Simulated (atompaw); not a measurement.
## How hard is this Ir PAW (atompaw) potential?

```json
{
 "Element": "iridium",
 "Generator": "atompaw 4.2.0.5",
 "Type": "PAW",
 "Functional": "PBE",
 "Relativity": "scalar-relativistic",
 "Frozen core": "[Kr] 4d10 4f14",
 "Valence charge": "17",
 "Reference configuration": "5s2 5p6 5d7 6s2 6p0",
 "Partial waves": "5s (bound); 6s (bound); 5p (bound); 6p (bound, empty); 5d (bound); 5d channel at 0.05 Ry",
 "Local potential": "bessel scheme, radius 1.85 bohr",
 "Core correction": "smooth core density matched at 1.80 bohr",
 "Augmentation charge": "gaussian compensation charge, radius 1.80 bohr; PAW radius 1.95 bohr; waves and projectors: bloechl"
}
```

The pseudo-atom Hamiltonian at the reference potential is diagonalised in spherical Bessel functions j_l(qr) that vanish at 20 bohr, with q² up to the cutoff. All-electron valence levels (Ry): 5s -7.2018, 6s -0.4653, 5p -4.0203, 6p -0.0894, 5d -0.5253.

**Question.** How do the lowest levels (Ry) of each channel move with the cutoff, and are there ghosts?

**Answer.**

| cutoff (Ry) | s #1 | s #2 | p #1 | p #2 | p #3 | d #1 | f #1 | Σ f·Δε (mRy) |
| --- | --- | --- | --- | --- | --- | --- | --- | --- |
| 8 | -6.1271 | -0.3632 | -2.7880 | -0.0325 | 0.0677 | -0.1052 | 0.1135 | 12688.4 |
| 15 | -6.9553 | -0.4503 | -3.7032 | -0.0688 | 0.0568 | -0.4059 | 0.1135 | 3261.7 |
| 25 | -7.1802 | -0.4649 | -3.9737 | -0.0859 | 0.0532 | -0.5148 | 0.1135 | 397.7 |
| 35 | -7.2001 | -0.4653 | -4.0150 | -0.0890 | 0.0527 | -0.5246 | 0.1135 | 40.3 |
| 50 | -7.2018 | -0.4653 | -4.0200 | -0.0893 | 0.0526 | -0.5253 | 0.1135 | 1.8 |
| 70 | -7.2018 | -0.4653 | -4.0203 | -0.0893 | 0.0526 | -0.5253 | 0.1135 | 0.1 |
| 400 | -7.2018 | -0.4653 | -4.0203 | -0.0893 | 0.0526 | -0.5253 | 0.1135 | 0.0 |

Result: no extra level below or beside the all-electron valence levels (s, p, d, f tested); 10 mRy is reached at 45 Ry and 1 mRy at 55 Ry.

Cost: the atompaw run behind this needed 9.3 s of wall time on one thread (processor not recorded).
